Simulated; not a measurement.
Diborane 1,1-di Et (C₄H₁₄B₂), relaxed as a singlet with RKS B3LYP-D4/def2-SVP, starting from the GFN2-xTB geometry. Force threshold 0.02 eV/Å.

Another isomer (singlet) lies 0.91 eV lower at PBE0-D4/def2-TZVP; other spin states weren't run for this one.

Start:

```xyz
20

B     0.0138    0.3532    0.1578
B    -0.6119    1.8177   -0.7257
C     1.1759   -0.6026   -0.4036
C     1.7349   -0.2415   -1.7809
C    -0.6255   -0.0306    1.5852
C    -1.5359   -1.2633    1.5215
H     0.3695    1.6495    0.1089
H    -0.2092    2.1546   -1.7749
H    -1.4603    2.4633   -0.2328
H    -0.9500    0.5655   -0.7517
H     2.0078   -0.6198    0.3084
H     0.8144   -1.6346   -0.4466
H     2.5239   -0.9335   -2.0728
H     0.9524   -0.2826   -2.5362
H     2.1502    0.7640   -1.7787
H    -1.2138    0.7954    1.9914
H     0.1609   -0.2368    2.3163
H    -1.9446   -1.4963    2.5033
H    -0.9847   -2.1323    1.1695
H    -2.3677   -1.0892    0.8414
```

| step | energy (eV) | largest force component (eV/Å) | SCF passes |
| --- | --- | --- | --- |
| 1 | -5725.9997 | 0.989 | 16 |
| 2 | -5726.1155 | 0.265 | 18 |
| 3 | -5726.1266 | 0.181 | 19 |
| 4 | -5726.1279 | 0.054 | 18 |
| 5 | -5726.1288 | 0.019 | 19 |
| 6 | -5726.1292 | 0.017 | 18 |
| 7 | -5726.1293 | 0.090 | 17 |
| 8 | -5726.1301 | 0.035 | 18 |
| 9 | -5726.1303 | 0.012 | 12 |
| 10 | -5726.1305 | 0.021 | 18 |
| 11 (rejected) | -5726.1305 | 0.035 | 17 |
| 12 | -5726.1307 | 0.007 | 18 |

Force components are those of the run's own axes.

End:

```csv
atom,x (Å),y (Å),z (Å)
B1,-0.0253,0.3465,0.1522
B2,-0.5461,1.8512,-0.7011
C3,1.0714,-0.6222,-0.4660
C4,1.7313,-0.2331,-1.7919
C5,-0.7083,0.0200,1.5518
C6,-1.4422,-1.3307,1.5808
H7,0.4232,1.6415,0.1440
H8,-0.0679,2.1621,-1.7589
H9,-1.3846,2.5301,-0.1682
H10,-0.9866,0.6298,-0.7879
H11,1.8454,-0.7654,0.3135
H12,0.6047,-1.6214,-0.5617
H13,2.4766,-0.9791,-2.1119
H14,0.9901,-0.1401,-2.6023
H15,2.2477,0.7381,-1.7200
H16,-1.4024,0.8244,1.8473
H17,0.0881,0.0113,2.3208
H18,-1.9067,-1.5231,2.5614
H19,-0.7614,-2.1717,1.3714
H20,-2.2471,-1.3685,0.8266
```

By distances, no bond broke or formed. The bond that changes most is B1–H10, from 1.34 to 1.37 Å (atoms count from 1).

The force fell under the threshold at step 5, but the optimiser went on. No frequencies were taken in this run, so the end may be a saddle point.

Hardware: 4 threads of Intel Xeon on a shared host. Wall time 38 s.
